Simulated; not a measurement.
input.yaml

```yaml
crystal:
  periodic: [false, false, false]
  atoms:
    - { symbol: Al, position_ang: [0.0, 0.0, 0.0] }
    - { symbol: F, position_ang: [0.0, 0.0, 2.04] }
    - { symbol: F, position_ang: [1.4635, 0.0, -0.845] }
    - { symbol: F, position_ang: [-1.4635, 0.0, -0.845] }
    - { symbol: S, position_ang: [0.107, -2.427, 0.8072] }
    - { symbol: H, position_ang: [-0.6505, -3.2374, -0.0469] }
    - { symbol: H, position_ang: [0.0529, -1.1996, 1.9334] }
basis:
  gaussian: { orbitals: def2-SVP }
hamiltonian:
  xc: b3lyp
  dispersion: d4
relax:
  f_tol: 0.15
  max_steps: 25
  restrain:
    - { distance: [0, 4], at: 3.46, k: 30.0 }
    - { distance: [6, 1], at: 2.12, k: 30.0 }
    - { distance: [0, 1], at: 1.69, k: 30.0 }
    - { distance: [6, 4], at: 1.4, k: 30.0 }
```

Run as:

```bash
$ dft run input.yaml --threads 2 --pin off --max-ram 3072MiB --backend cpu --events-out ev --progress --plain --runs-dir out
```

Hardware: 2 threads of Arm Neoverse V2, with other jobs on the host.

Question: Roughly how long does this run take, and how much memory?

Answer: 16 s, with a peak of 0.18 GiB, for 9 ionic steps.
